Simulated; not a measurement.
Reactions of C₂H₈Al₂ (`C[CH2][AlH][AlH2]`).

Computed with an electronic-structure code on PBE0-D4/def2-TZVP structures; ΔE is electronic, products minus reactants. CBS: MP2 limit from def2 TZ/QZ plus the TZ coupled-cluster correction, frozen cores. This one scheme is used for every species. Functionals use def2-TZVPP. Elements past krypton have def2 core potentials. For I, Se outer-core shells are correlated without core-valence functions, which leaves a few kJ/mol of doubt a bond. Scalar relativity is left out up to krypton. Each species was taken in one conformer, which may not be the lowest.

| reaction | r2SCAN-D4 (eV) | CCSD(T)/CBS(def2) (eV) |
| --- | --- | --- |
| `C[CH2][AlH][AlH2]` + `CCCO` → `C[CH]([AlH2])CO` + `C[CH2][AlH2]` | 0.25 | 0.24 |
| `C[CH2][AlH][AlH2]` + HI → `C[CH2][AlH][I]` + `[AlH3]` | -1.70 | -1.73 |
| `C[CH2][AlH][AlH2]` + `N[SiH2]F` → `F[SiH2][NH][AlH2]` + `C[CH2][AlH2]` | -1.07 | -1.08 |
| `C[CH2][AlH][AlH2]` + `O[SiH3]` → `C[CH2][AlH][O][SiH3]` + `[AlH3]` | -1.72 | -1.72 |
| `C[CH2][AlH][AlH2]` + H₂ → `[AlH3]` + `C[CH2][AlH2]` | -0.10 | -0.13 |
| `C[CH2][AlH][AlH2]` + H₂Se → `[AlH2][AlH][SeH]` + `CC` | -1.58 | -1.58 |
| `C[CH2][AlH][AlH2]` + `CC(C)N` → `CC(C)[NH][AlH2]` + `C[CH2][AlH2]` | -1.02 | -1.00 |
| `C[CH2][AlH][AlH2]` + `BC` → `C[BH][AlH][AlH2]` + `CC` | 0.05 | 0.12 |

Largest T1 diagnostic: 0.013, for `C[BH][AlH][AlH2]`.

Wall-clock times of runs on species here (2 to 15 atoms): PBE0-D4/def2-TZVPP single point (19 runs), 0.05 to 6.5 s each; CCSD(T)/def2-TZVPP single point (19 runs), 0.1 s to 17 min each. They ran on 2 to 4 threads of various AMD EPYC, Arm Neoverse and Intel Xeon processors (where recorded). Some hosts were shared, and the program was a development build.
